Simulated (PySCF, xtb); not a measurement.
Two structures of CH3FSi2

We compare I, a singlet given by its coordinates, with II, `F[Si]C=[SiH2]`, a singlet. Both are isolated molecules in the gas phase, relaxed with PBE0-D3(BJ)/def2-SVP; the shapes shown needn't be the lowest conformers.

I (Å):

```xyz
7

C    -1.4605    0.1379   -1.2409
F    -3.7901   -0.9594   -1.4124
Si   -2.9282   -0.1345   -0.2157
Si   -1.8954   -0.6118   -2.7434
H    -3.7703    1.0326    0.1763
H    -2.8420   -1.0616    0.9496
H    -0.5339    0.6488   -0.9628
```

Close contacts (Å): C1–Si3 1.81, C1–Si4 1.73, F2–Si3 1.69, Si3–Si4 2.77, C1–H7 1.09, Si3–H5 1.49, Si3–H6 1.49.

II (Å):

```yaml
atoms:
  - { symbol: C, position_ang: [-3.0523, 0.4732, -1.2393] }
  - { symbol: F, position_ang: [-2.5661, -2.0386, -2.0360] }
  - { symbol: Si, position_ang: [-3.4790, -0.7567, -2.5581] }
  - { symbol: Si, position_ang: [-1.9742, 0.1305, 0.0588] }
  - { symbol: H, position_ang: [-3.5083, 1.4708, -1.2875] }
  - { symbol: H, position_ang: [-1.6182, 1.1058, 1.1276] }
  - { symbol: H, position_ang: [-1.2965, -1.1759, 0.2328] }
```

**Question.** Estimate which is lower in electronic energy at CCSD(T)/def2-SVP + ΔMP2/def2-TZVPP, and by roughly how much.

**Answer.** The CCSD(T)/def2-SVP + ΔMP2/def2-TZVPP calculation puts structure I lower, by 0.411 eV.

The same difference at several levels:

```
                             level              geometry  E(II) − E(I) (eV)  departure from the last row (eV)  job, with rough time for the two
              PBE0-D3(BJ)/def2-SVP  PBE0-D3(BJ)/def2-SVP              +0.418                            +0.007             optimisation, 2.6 min
                       HF/def2-SVP  PBE0-D3(BJ)/def2-SVP              +0.455                            +0.044           part of the CCSD(T) run
                      MP2/def2-SVP  PBE0-D3(BJ)/def2-SVP              +0.486                            +0.075           part of the CCSD(T) run
                  CCSD(T)/def2-SVP  PBE0-D3(BJ)/def2-SVP              +0.447                            +0.036                      single point
CCSD(T)/def2-SVP + ΔMP2/def2-TZVPP  PBE0-D3(BJ)/def2-SVP              +0.411                                                  single point, 40 s
```

The levels shown agree on the order. The largest departure from CCSD(T)/def2-SVP + ΔMP2/def2-TZVPP is that of MP2/def2-SVP, 0.075 eV. No reliable frequencies are at hand for I, so it isn't confirmed as a minimum. Levels run at GFN2-xTB geometries aren't shown. The last row adds to CCSD(T) the change of the MP2 difference between the two basis sets, here −0.036 eV.

The correlated steps freeze 12 core orbitals. Programs: PySCF 2.14.0, xtb 6.7.1; the last row on 2 threads of Arm Neoverse V2 on a shared host.

Wall time of the runs with 7 atoms in the input: PySCF (10 runs), 0.56 to 83 s each. They ran on 2 threads of Arm Neoverse V2. The times give a sense of scale. The machines were shared with other jobs.
